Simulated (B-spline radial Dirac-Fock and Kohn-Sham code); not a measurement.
## Np²⁺: input and output of one calculation

ΔSCF core binding energies without Breit or QED terms, calculated with a radial finite-basis atomic code. Keys: rel is the Hamiltonian (dirac, or spin-free x2c and nr, where L3 and M5 stand for the whole 2p and 3d shells), method is hf or an exchange,correlation pair (spin-unpolarised, also for the hole states), nuc the nuclear model, radius_factor scales its radius, rmax is the box in bohr, h the logarithmic mesh step, order the B-spline order, points the quadrature points per cell, c_factor scales the speed of light, and damp, ndamp, maxit and tol steer the iteration. The run stops when the commutator error falls below 10·tol·max(1, Z/10), or the numerical noise floor, and the energy has settled to about 1e-8 Ha; the virial ratio is −V/T.

Input (task.json):

```json
{"items": [{"Z": 93, "q": 2, "cfg": [[1, 0, 2], [2, 0, 2], [2, 1, 6], [3, 0, 2], [3, 1, 6], [3, 2, 10], [4, 0, 2], [4, 1, 6], [4, 2, 10], [4, 3, 14], [5, 0, 2], [5, 1, 6], [5, 2, 10], [5, 3, 5], [6, 0, 2], [6, 1, 6]], "A": 237, "rrms": 5.7436, "do": "settings", "holes": ["K", "L3", "M5"],
  "settings": [{"rel": "dirac", "method": "hf", "nuc": "fermi", "radius_factor": 1.0, "rmax": 45.0, "h": 0.3, "order": 8, "points": 10, "c_factor": 1.0, "maxit": 60, "damp": 0.8, "ndamp": 3, "tol": 1e-08}]}]}
```

Command: `python xray2_run.py task.json out`

Ground-state iterations:

```
iter   energy (Ha)        error
   1   -28835.08114272  3.83e+00
   2   -28842.74042901  4.15e-01
   3   -28844.31073861  3.14e-01
   4   -28845.18673022  2.32e-01
   5   -28844.07001003  2.47e-01
   6   -28846.13328460  5.38e-02
   7   -28846.19497765  2.32e-02
   8   -28846.20469286  3.82e-03
   9   -28846.20498971  6.76e-04
  10   -28846.20499794  3.08e-04
  11   -28846.20499989  9.27e-06
  12   -28846.20499989  6.76e-07
```

The ground state converged in 12 iterations, with total energy -28846.20500 Ha, virial ratio 1.81351 and highest orbital energy -19.04 eV. ΔSCF binding energies: K (1s) 119443.8 eV, L3 (2p3/2) 17684.9 eV, M5 (3d5/2) 3687.4 eV.
